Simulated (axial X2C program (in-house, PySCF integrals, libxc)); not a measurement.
# What spin–orbit coupling does to McF

Calculated with an in-house all-electron X2C program for linear molecules (integrals from PySCF). Spin-free means the one-electron spin-free X2C Hamiltonian; two-component (2c) means X2C with spin–orbit coupling and atomic mean-field two-electron Coulomb and Gaunt terms, so the difference of the two also holds small scalar two-electron terms. Basis: Mc dyall-cv3z [14s16p11d8f1g], F dyall-av3z [7s6p3d2f] (cores contracted in-house); Gaussian nuclei, density fitting, unrestricted open shells. Masses: Mc 290 u (mass number), F 18.998 u.

Spin-free state: M_S = 1, Λ = 0 (beyond evenly filled blocks: π+α, π-α); fragments Mc + F.

| level | Re (Å) | ωe (cm⁻¹) | De (eV) | μ (D) |
| --- | --- | --- | --- | --- |
| PBE0 | 2.142 | 512.3 | 3.743 | -4.14 |
| HF | 2.139 | 518.8 | 1.627 | -4.87 |
| MP2 | 2.162 | 504.1 | 3.960 | n/a |
| CCSD | 2.155 | 509.1 | 3.483 | n/a |
| CCSD(T) | 2.162 | 503.4 | 3.638 | n/a |
| B97-3 | 2.157 | 497.7 | 3.917 | -4.25 |

Correlated methods: 12 electrons correlated (number of frozen shells: Mc 6 s, 5 p, 4 d, 2 f; F 1 s), 246 virtual spin orbitals or spinors in MP2, 90 natural virtuals in coupled cluster.

Dipoles are positive if F is the positive end.

Two-component determinant lowest at the distance of the search:

Ω = 0 (closed shell); fragments Mc + F.

```
  level  Re (Å)  ωe (cm⁻¹)  De (eV)  μ (D)
   PBE0   2.301      392.5    4.125  -6.49
     HF   2.331      374.8    2.237  -7.63
    MP2   2.330      380.8    4.534    n/a
   CCSD   2.325      383.5    4.031    n/a
CCSD(T)   2.329      382.1    4.175    n/a
  B97-3   2.326      375.9    4.234  -6.74
```

From the two tables, how do the constants change at the CCSD(T) level (2c against spin-free)?

At the CCSD(T) level Re increases by 0.167 Å and ωe goes down by 121.3 cm⁻¹; De changes by 0.537 eV.

The state is one determinant whose occupation by symmetry is held fixed; it was picked as the lowest of a PBE0 search that is not exhaustive. Closed shells are restricted here (equal orbitals for both partners); the stretched side of such a curve lies too high. Dissociation energies refer to the lowest single-determinant-based atoms at the same level and basis. CCSD and (T) use frozen natural virtuals with an MP2 correction for the truncation; (T) itself is uncorrected, so its De runs slightly low. In 2c an atomic determinant is not the ground J level, so De misses part of the atomic spin–orbit lowering. This holds for PBE0, B97-3. Other states lie close and PBE0, whose exact exchange favours high spin, may order them wrongly; the determinant shown need not be the ground state. The nearest other spin-free determinant of the search, M_S = 0, Λ = 2, lies 0.77 eV up at the distance of the search. The functionals have no current-density term, which raises determinants with orbital currents, atoms included. The 2c closed shell (π1/2)² is the Ω = 0⁺ component of the spin-free π² triplet, mixed with the ¹Σ⁺ state; no single spin-free determinant represents it. Some points did not converge and are left out. The stretched end of a curve changes character and is left out. With the outer-core shells frozen, correlated bond lengths of heavy atoms tend to come out a few hundredths of an ångström too long.

Cost: 10 timed runs behind this (inputs of 2 atoms) took 6.7 to 62 s of wall time each (median 11 s), on one thread of Intel Xeon at 2.3 GHz. The hosts were shared, so the times are rough.
